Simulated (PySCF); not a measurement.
Level of theory: PBE-D3(BJ)/def2-TZVP (PySCF). All species are isolated molecules in the gas phase. One relaxed conformer stands for a flexible species; it need not be the lowest. 

Reference species (SMILES): `Br[C](Br)Br` (neutral, multiplicity 2).

```yaml
highest_occupied_spin_orbital: -5.17 eV
```

Changed species: `[C](O)(O)O` (radical fragment; the reference has radical fragment).

Question: Give the shifts of the highest occupied spin orbital.

Answer: the highest occupied spin orbital goes up by 1.60 eV, to -3.57 eV.
